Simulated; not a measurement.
Values are calculated unless marked as measured or tabulated.
Po71+, 13 electrons, occupied as [Ne] 3s2 3p1 (the NIST ground configuration). Code: a radial shooting solver on a logarithmic mesh with Libxc functionals. Model: non-relativistic Kohn-Sham, LB94 model potential, spin-polarised, spherical densities, point nucleus; open shells are filled with parallel spins first (spin-orbit coupling, left out, can overturn this in heavy ions); relativity is left out, which matters for an element this heavy.

Unscreened Slater integrals over Kohn-Sham orbitals (eV). They are taken over the spin-up orbitals. Empty in this configuration: 3d.

\begin{tabular}{lr}
integral & value \\ \hline
F0(3p,3p) & 149.66 \\
F2(3p,3p) & 75.169 \\
F0(3p,3s) & 144.45 \\
G1(3p,3s) & 90.882 \\
F0(3p,2p) & 196.64 \\
F2(3p,2p) & 52.368 \\
G0(3p,2p) & 20.360 \\
G2(3p,2p) & 22.899 \\
F0(3p,2s) & 189.19 \\
G1(3p,2s) & 16.838 \\
F0(3p,3d) & 159.29 \\
F2(3p,3d) & 75.533 \\
G1(3p,3d) & 74.756 \\
G3(3p,3d) & 51.655 \\
F0(3s,3s) & 140.31 \\
F0(3s,2p) & 183.57 \\
G1(3s,2p) & 19.490 \\
F0(3s,2s) & 178.52 \\
G0(3s,2s) & 15.403 \\
F0(3s,3d) & 152.98 \\
G2(3s,3d) & 51.962 \\
F0(2p,2p) & 393.36 \\
F2(2p,2p) & 189.15 \\
F0(2p,2s) & 353.69 \\
G1(2p,2s) & 195.56 \\
F0(2p,3d) & 219.81 \\
F2(2p,3d) & 72.952 \\
G1(2p,3d) & 71.425 \\
G3(2p,3d) & 41.501 \\
F0(2s,2s) & 329.39 \\
F0(2s,3d) & 215.22 \\
G2(2s,3d) & 69.338 \\
F0(3d,3d) & 176.26 \\
F2(3d,3d) & 92.364 \\
F4(3d,3d) & 60.062 \\
\end{tabular}

Derived for the open shells (J is the average intra-shell exchange parameter used in DFT+U). 3p: J = F2/5 = 15.03 eV.

Time and hardware: the calculation behind this took 0.07 s (wall time) on one thread (processor not recorded).
